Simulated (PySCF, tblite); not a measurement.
Species: C₅H₈FNO.
Atom-mapped SMILES: `[CH3:1][CH2:2][O:3][C@@H:4]([F:5])[CH2:6][C:7]#[N:8]` (hydrogens: H9, H10, H11 on C1; H12, H13 on C2; H14 on C4; H15, H16 on C6)

Computed with GFN2-xTB (tblite), gas phase: Langevin dynamics at 400 K from the optimised GFN2-xTB geometry, time step 0.5 fs, friction 0.01 fs⁻¹, 2000 steps. Over the second half of the run the saved frames average 421 K.

Frame at 250 fs, instantaneous temperature 467 K:
```
atom  x, y, z in Å
C1     -3.034    0.350    0.299
C2     -1.852   -0.287    0.914
O3     -0.745    0.029    0.071
C4      0.364   -0.344    0.757
F5      0.201   -1.617    1.254
C6      1.586   -0.437   -0.220
C7      2.816    0.036    0.347
N8      3.899    0.035    0.687
H9     -2.931    1.426    0.098
H10    -3.817    0.120    0.928
H11    -3.356   -0.070   -0.708
H12    -1.673    0.170    1.941
H13    -2.027   -1.334    0.985
H14     0.636    0.171    1.656
H15     1.353    0.034   -1.158
H16     1.755   -1.552   -0.400
```

Frame at 425 fs, instantaneous temperature 253 K:
```
atom  x, y, z in Å
C1     -3.566    0.444    0.515
C2     -2.538   -0.303    1.336
O3     -1.270   -0.367    0.610
C4     -0.077   -0.479    1.134
F5      0.079   -1.589    2.005
C6      0.922   -0.591    0.033
C7      2.231   -0.332    0.550
N8      3.191   -0.092    1.203
H9     -2.944    1.212   -0.071
H10    -4.423    0.900    0.998
H11    -3.715   -0.267   -0.321
H12    -2.315    0.197    2.336
H13    -2.806   -1.279    1.617
H14     0.303    0.286    1.889
H15     0.674    0.212   -0.689
H16     0.623   -1.547   -0.477
```

Frame at 625 fs, instantaneous temperature 398 K:
```
atom  x, y, z in Å
C1     -3.447    0.061    0.333
C2     -2.259   -0.130    1.307
O3     -1.135   -0.450    0.386
C4      0.068   -0.518    1.034
F5      0.007   -1.805    1.621
C6      1.266   -0.555    0.071
C7      2.288    0.034    0.941
N8      2.982    0.579    1.666
H9     -3.167    0.581   -0.560
H10    -4.355    0.476    0.789
H11    -3.861   -0.887   -0.075
H12    -2.023    0.893    1.623
H13    -2.499   -0.899    1.954
H14     0.102    0.195    1.902
H15     1.193   -0.019   -0.863
H16     1.426   -1.601   -0.129
```

Frame at 800 fs, instantaneous temperature 475 K:
```
atom  x, y, z in Å
C1     -3.115   -0.017    0.661
C2     -2.100   -0.087    1.695
O3     -0.800   -0.132    0.987
C4      0.150   -0.671    1.776
F5     -0.246   -1.951    2.024
C6      1.548   -0.616    0.928
C7      2.507    0.275    1.471
N8      3.329    0.954    1.875
H9     -2.542   -0.121   -0.295
H10    -3.830    0.781    0.610
H11    -3.728   -0.899    0.602
H12    -2.173    0.731    2.464
H13    -2.163   -1.098    2.175
H14     0.100   -0.196    2.838
H15     1.280   -0.226   -0.092
H16     1.997   -1.605    1.029
```

Frame at 1000 fs, instantaneous temperature 408 K:
```
atom  x, y, z in Å
C1     -2.580    1.582    0.952
C2     -1.829    0.458    1.550
O3     -0.616    0.164    0.920
C4      0.252   -0.610    1.606
F5     -0.146   -1.948    1.487
C6      1.647   -0.302    1.070
C7      2.312    0.758    1.864
N8      2.840    1.472    2.581
H9     -2.852    1.345   -0.077
H10    -2.005    2.485    0.910
H11    -3.494    1.754    1.445
H12    -1.801    0.601    2.668
H13    -2.464   -0.450    1.393
H14     0.179   -0.445    2.728
H15     1.581    0.012    0.090
H16     2.357   -1.166    1.147
```

Question: What do single points at PBE0/pcSseg-1 (PySCF, gas phase) give on these frames?

Answer: 
```
t (fs)  GFN2-xTB E above start (eV)  DFT E above lowest frame (eV)  HOMO (eV)  LUMO (eV)  dipole (D)
   250                         0.77                           0.36      -8.75       0.11        4.10
   425                         1.07                           0.58      -8.64       0.27        5.31
   625                         0.78                           0.45      -8.71       0.70        3.77
   800                         0.94                           0.57      -8.67       0.50        3.78
  1000                         0.43                           0.00      -8.60       0.63        2.60
```

Both levels order the frames alike by energy; measured from each level's lowest frame they differ by 0.10 eV at most. The HOMO–LUMO gap runs from 8.86 to 9.41 eV. These are instantaneous structures, not minima.

Question: And the isotropic GIAO shieldings (ppm) from the same runs?

Answer: 
```json
{"atom": "C1", "250 fs": "170.5", "425 fs": "168.8", "625 fs": "168.0", "800 fs": "175.9", "1000 fs": "173.7", "mean": "171.4", "range": "7.9"}
{"atom": "C2", "250 fs": "117.5", "425 fs": "115.2", "625 fs": "112.4", "800 fs": "115.4", "1000 fs": "117.8", "mean": "115.7", "range": "5.4"}
{"atom": "O3", "250 fs": "227.9", "425 fs": "227.0", "625 fs": "190.6", "800 fs": "181.6", "1000 fs": "226.9", "mean": "210.8", "range": "46.3"}
{"atom": "C4", "250 fs": "75.1", "425 fs": "73.2", "625 fs": "61.0", "800 fs": "67.5", "1000 fs": "68.7", "mean": "69.1", "range": "14.1"}
{"atom": "F5", "250 fs": "297.2", "425 fs": "295.5", "625 fs": "263.1", "800 fs": "305.6", "1000 fs": "301.4", "mean": "292.6", "range": "42.5"}
{"atom": "C6", "250 fs": "153.7", "425 fs": "156.3", "625 fs": "158.6", "800 fs": "153.2", "1000 fs": "159.2", "mean": "156.2", "range": "6.0"}
{"atom": "C7", "250 fs": "66.3", "425 fs": "56.2", "625 fs": "63.9", "800 fs": "66.5", "1000 fs": "65.7", "mean": "63.7", "range": "10.3"}
{"atom": "N8", "250 fs": "-52.2", "425 fs": "-64.8", "625 fs": "-36.9", "800 fs": "-35.9", "1000 fs": "-37.7", "mean": "-45.5", "range": "28.9"}
{"atom": "H9", "250 fs": "30.0", "425 fs": "29.1", "625 fs": "30.6", "800 fs": "29.2", "1000 fs": "30.2", "mean": "29.8", "range": "1.5"}
{"atom": "H10", "250 fs": "32.0", "425 fs": "29.8", "625 fs": "30.4", "800 fs": "30.6", "1000 fs": "30.7", "mean": "30.7", "range": "2.2"}
{"atom": "H11", "250 fs": "29.3", "425 fs": "29.2", "625 fs": "29.7", "800 fs": "30.4", "1000 fs": "31.4", "mean": "30.0", "range": "2.2"}
{"atom": "H12", "250 fs": "27.6", "425 fs": "27.1", "625 fs": "27.1", "800 fs": "27.3", "1000 fs": "27.6", "mean": "27.3", "range": "0.5"}
{"atom": "H13", "250 fs": "27.9", "425 fs": "28.2", "625 fs": "27.9", "800 fs": "26.3", "1000 fs": "26.9", "mean": "27.4", "range": "1.9"}
{"atom": "H14", "250 fs": "26.4", "425 fs": "24.8", "625 fs": "25.2", "800 fs": "24.9", "1000 fs": "25.4", "mean": "25.3", "range": "1.6"}
{"atom": "H15", "250 fs": "29.3", "425 fs": "28.9", "625 fs": "29.1", "800 fs": "27.8", "1000 fs": "30.6", "mean": "29.1", "range": "2.8"}
{"atom": "H16", "250 fs": "27.1", "425 fs": "28.1", "625 fs": "29.1", "800 fs": "28.5", "1000 fs": "28.2", "mean": "28.2", "range": "2.0"}
```

What follows is the cost of the whole dynamics run. On one thread of an Arm Neoverse V1, on a shared host, this took 11 s of wall time and 0.18 GiB of memory at its peak.
